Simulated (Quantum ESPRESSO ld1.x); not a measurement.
All-electron atom: Cf LXVII in [Ar] 3d10 4s2 4p2. All-electron calculation, scalar-relativistic Kohn-Sham, revPBE, spin-unpolarised, spherical densities, point nucleus. Program: ld1.x of Quantum ESPRESSO 7.5.

Normalised radial functions P(r) = r R(r), r in bohr:

```
   r/bohr * 3p, o 4s (the largest magnitude, 2.93, reaches the edge; | marks zero, & curves that meet)
 0.000821                             *  o
 0.001035                             *   o
 0.001316                             *   o
  0.00166                             |*   o
  0.00211                             |*    o
 0.002661                             |*    o
 0.003383                             | *   o
 0.004266                             | *    o
 0.005424                             |  *  o
  0.00684                             |    *o
 0.008695                             |   o *
  0.01097                             |  o     *
  0.01394                             o          *
  0.01758                          o  |             *
  0.02235                      o      |               *
  0.02818                    o        |                *
  0.03583                    o        |              *
  0.04519                      o      |         *
  0.05744                             o*
  0.07244                   *         |       o
  0.09209        *                    |            o
   0.1161  *                          |           o
   0.1476   *                         | o
   0.1862          *      o           |
   0.2367        o          *         |
   0.2985         o               *   |
   0.3795                 o          *|
   0.4786                         o   *
   0.6084                            o*
   0.7672                             &
```

3p: eigenvalue -9325.0 eV, 1 radial node at r = 0.0593 bohr, <r> = 0.137 bohr, 90 % of the charge inside 0.204 bohr. 4s: eigenvalue -5255.7 eV, 3 radial nodes at r = 0.0137, 0.0576, 0.153 bohr, <r> = 0.261 bohr, 90 % of the charge inside 0.369 bohr.

Run time: the run behind this needed 0.67 s of wall time on one thread of Intel Xeon at 2.6 GHz. The host was shared, so the time is rough.
